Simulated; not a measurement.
Values are calculated unless marked as measured or tabulated.
All-electron atom: Ra in [Rn] 7s2.

Level of theory: scalar-relativistic Kohn-Sham, LB94 model potential, spin-polarised, spherical densities, finite nucleus; Fermi nuclear charge, rms radius 5.7211 fm (a radial shooting solver on a logarithmic mesh with Libxc functionals).

Energy parts (hartree):
kinetic: 28902.4364
electron-nucleus: -62857.4877
Hartree: 9428.0640
(The LB94 potential has no energy functional, so no total or exchange-correlation energy is given.)

Orbitals (lengths in bohr, moments of r in powers of bohr; r(max) is where P^2 peaks; r(90%) holds 90 % of the orbital's charge):
\begin{tabular}{lrrrrrr}
orbital & occ. & eigenvalue (hartree) & <r> & r(90%) & r(max) & <r^2> \\ \hline
1s & 2 & -3838.381 & 0.01455 & 0.0268 & 0.008777 & 0.0002955 \\
2s & 2 & -706.3468 & 0.06111 & 0.0953 & 0.05161 & 0.004438 \\
2p & 6 & -595.7023 & 0.05630 & 0.0920 & 0.04359 & 0.003882 \\
3s & 2 & -175.6313 & 0.1576 & 0.231 & 0.1458 & 0.02844 \\
3p & 6 & -144.5360 & 0.1608 & 0.240 & 0.1475 & 0.03000 \\
3d & 10 & -115.5754 & 0.1460 & 0.226 & 0.1203 & 0.02491 \\
4s & 2 & -43.23733 & 0.3442 & 0.492 & 0.3261 & 0.1336 \\
4p & 6 & -33.10100 & 0.3689 & 0.533 & 0.3466 & 0.1544 \\
4d & 10 & -22.21524 & 0.3841 & 0.569 & 0.3507 & 0.1698 \\
4f & 14 & -10.44084 & 0.3865 & 0.603 & 0.3078 & 0.1759 \\
5s & 2 & -9.16846 & 0.7288 & 1.03 & 0.6859 & 0.5943 \\
5p & 6 & -6.10675 & 0.8233 & 1.18 & 0.7637 & 0.7613 \\
5d & 10 & -2.77001 & 0.9905 & 1.45 & 0.8810 & 1.117 \\
6s & 2 & -1.46692 & 1.650 & 2.36 & 1.497 & 3.048 \\
6p & 6 & -0.76506 & 2.061 & 2.99 & 1.816 & 4.787 \\
7s & 2 & -0.22299 & 4.391 & 6.43 & 3.772 & 21.80 \\
\end{tabular}

The highest occupied level is 7s at -6.068 eV. For comparison, the ionisation energy in NIST's Atomic Spectra Database is 5.278 eV (measured). In exact Kohn-Sham theory the highest level is minus the ionisation energy, but local and semilocal functionals leave it too shallow, through self-interaction and a potential that decays too fast; potentials with the right tail come closer. Summed over all electrons, <r^2> = 101.2 bohr^2, which gives a Langevin (diamagnetic) susceptibility term of -80.2 x 10^-6 cm^3/mol.

Beside tabulated values, note that scalar-relativistic runs lack spin-orbit coupling.

The calculation behind this took 9 s of wall time on one thread (processor not recorded).
